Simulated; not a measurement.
Reactions of `[NH2][InH][AlH][OH]`.

Isolated molecules relaxed with PBE0-D4/def2-TZVP; ΔE leaves out vibrations. CCSD(T)/CBS adds triple-zeta CCSD(T) − MP2 to the extrapolated MP2 energy (def2 sets, frozen cores). This one scheme is used for every species. DFT in def2-TZVPP. Elements past krypton have def2 core potentials. For Br, In outer-core shells are correlated without core-valence functions, which leaves a few kJ/mol of doubt a bond. Scalar relativity is left out up to krypton. Each species was taken in one conformer, which may not be the lowest.

```csv
reaction,RPA@PBE/def2-TZVPP (kJ/mol),CCSD(T)/CBS(def2) (kJ/mol)
`[NH2][InH][AlH][OH]` + `CNC` → `C[N](C)[AlH][OH]` + `[NH2][InH2]`,-44,-43
`[NH2][InH][AlH][OH]` + NH₃ → `[NH2][InH][NH2]` + `[OH][AlH2]`,37,37
`[NH2][InH][AlH][OH]` + HCl → `[NH2][InH][Cl]` + `[OH][AlH2]`,-73,-80
`[NH2][InH][AlH][OH]` + HBr → `[NH2][InH][Br]` + `[OH][AlH2]`,-89,-99
`[NH2][InH][AlH][OH]` + `O[SiH3]` → `[OH][AlH][SiH2]O` + `[NH2][InH2]`,58,60
`[NH2][InH][AlH][OH]` + CH₃SH → `C[S][AlH][OH]` + `[NH2][InH2]`,-59,-64
`[NH2][InH][AlH][OH]` + `CC(C)Cl` → `[NH2][InH][Cl]` + `C[CH](C)[AlH][OH]`,-94,-103
`[NH2][InH][AlH][OH]` + CH₃OH → `C[O][InH][NH2]` + `[OH][AlH2]`,16,17
`[NH2][InH][AlH][OH]` + `BO` → `B[O][AlH][OH]` + `[NH2][InH2]`,-91,-93
`[NH2][InH][AlH][OH]` + `CCC=O` → `O=[CH][AlH][OH]` + `C[CH2][InH][NH2]`,78,83
```

Largest T1 diagnostic: 0.016, for `[NH2][InH][AlH][OH]`.

Wall-clock times of runs on species here (2 to 14 atoms): PBE0-D4/def2-TZVPP single point (24 runs), 0.2 to 4.7 s each; PBE0-D4/def2-TZVP vibrational analysis (24 runs), 1.5 s to 3.4 min each. They ran on 2 to 4 threads of various AMD EPYC, Arm Neoverse and Intel Xeon processors (where recorded). Some hosts were shared, so the times are rough. The program was a development build.
